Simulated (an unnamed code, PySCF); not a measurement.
This PySCF input computes a BLYP/def2-TZVPD energy:

```python
from pyscf import gto, scf, dft

mol = gto.M(
    atom='''
    C     0.55798013   -0.80249177    0.02841444
    C    -0.70200109   -0.40341838    0.06593373
    F    -1.74277738   -1.28535688    0.18411089
    F    -1.29708299    0.83279059    0.00825950
    Cl    1.66016877    0.66520926   -0.13514250
    ''',
    basis='def2-tzvpd',
    charge=-1,
    spin=0,
    verbose=4,
)

mf = dft.RKS(mol, xc='blyp').density_fit(auxbasis='def2-universal-jkfit')
mf.grids.level = 3
mf.conv_tol = 1e-9
mf.max_cycle = 100
mf.max_memory = 1500
mf.kernel()
if not mf.converged:
    mf = mf.newton()
    mf.kernel(mf.make_rdm1())
mf.analyze()
```

Q: Write an input for the same energy in the unnamed code and say what it gives.

A: 
Unnamed-code input:
```yaml
crystal:
  periodic: [false, false, false]
  atoms:
    - {symbol: C, position_ang: [0.55798013, -0.80249177, 0.02841444]}
    - {symbol: C, position_ang: [-0.70200109, -0.40341838, 0.06593373]}
    - {symbol: F, position_ang: [-1.74277738, -1.28535688, 0.18411089]}
    - {symbol: F, position_ang: [-1.29708299, 0.83279059, 0.00825950]}
    - {symbol: Cl, position_ang: [1.66016877, 0.66520926, -0.13514250]}
basis:
  gaussian:
    orbitals: def2-TZVPD
hamiltonian:
  xc: {name: BLYP}
total_charge: -1
output: {forces: true}
```
It gives -736.16181 Eh, and PySCF -736.16188 Eh, a difference of 0.07 mEh, from the treatment of integrals and grids.

It need not be the lowest isomer of its formula. Whether it binds its extra electron was not tested at this geometry.
